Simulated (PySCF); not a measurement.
A survey of $^{17}$O NMR shifts

PySCF 2.14.0 with density-fitted response routines calculation with σ from GIAO-PBE0/pcSseg-1 and structure optimised with GFN2-xTB; isolated molecule, no relativistic terms, a single conformation, one averaged value for each set of equivalent atoms.

Shieldings were converted by a linear fit to measured shifts: $^{17}$O: δ = 266.70 − 0.911σ (rms 10.7 ppm, 155 shifts, 12.2 ppm with the 3 outliers that the fit left out vs liquid water, solution or neat liquid). Occasional misses reach two or three times the rms, and more in compound classes unlike the fitted ones.

Task: Give the $^{17}$O shifts of `CO[C@@H]1C=CC(=O)O1`.

Result: 
| compound | environment | δ (ppm) |
| --- | --- | --- |
| [CH3:1][O:2][C@@H:3]1[CH:4]=[CH:5][C:6](=[O:7])[O:8]1 | O7: ester carbonyl oxygen | 359.0 |
| [CH3:1][O:2][C@@H:3]1[CH:4]=[CH:5][C:6](=[O:7])[O:8]1 | O8: ester alkoxy oxygen | 182.9 |
| [CH3:1][O:2][C@@H:3]1[CH:4]=[CH:5][C:6](=[O:7])[O:8]1 | O2: ether oxygen | 27.4 |

Task: Order these by $^{17}$O shift, lowest first.
A. CC(=O)[C@@H]1C[C@]1([SiH3])S[SiH3]
B. [SiH3]c1cc(C2CC2)co1
C. C=CCC1=CC(=O)[SiH2]C1
D. C[Si](C)(C)OC([SiH3])=C=S
E. C=CCS(=O)(=O)CC=C

Result: D (-12.7 ppm, oxygen bonded to C, Si), E (156.1 ppm, S=O oxygen), B (252.1 ppm, aromatic ring oxygen), A (555.2 ppm, ketone oxygen), C (707.5 ppm, carbonyl oxygen).

Time and hardware: 6 timed runs behind this (PBE0/pcSseg-1 NMR shielding; inputs of 14 to 21 atoms) took 16 s to 1.9 min of wall time each (median 49 s), on one thread of various AMD EPYC, Arm Neoverse and Intel Xeon processors (where recorded). Some hosts were shared with other jobs.
